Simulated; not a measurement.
Problem. The protactinium ion Pa45+, 46 electrons, occupied as [Kr] 4d10. Calculated with a radial shooting solver on a logarithmic mesh with Libxc functionals: scalar-relativistic Kohn-Sham, PBE, spin-unpolarised, spherical densities, point nucleus. Some entries of the table are withheld. Estimate them.

orbital,occ.,eigenvalue (eV),<1/r> (bohr^-1)
1s,2,-115090.7,120.7
2s,2,-23088.67,28.41
2p,6,-19579.25,23.81
3s,2,-7310.928,10.55
3p,6,(1),(2)
3d,10,(3),8.592
4s,2,(4),(5)
4p,6,-2807.539,4.422
4d,10,(6),4.099

Solution. 
(1) 3p eigenvalue (eV): -6330.221
(2) 3p <1/r> (bohr^-1): 9.259
(3) 3d eigenvalue (eV): -5480.623
(4) 4s eigenvalue (eV): -3156.207
(5) 4s <1/r> (bohr^-1): 4.922
(6) 4d eigenvalue (eV): -2473.610

Cost: the run behind this took 0.12 s on one thread (processor not recorded).
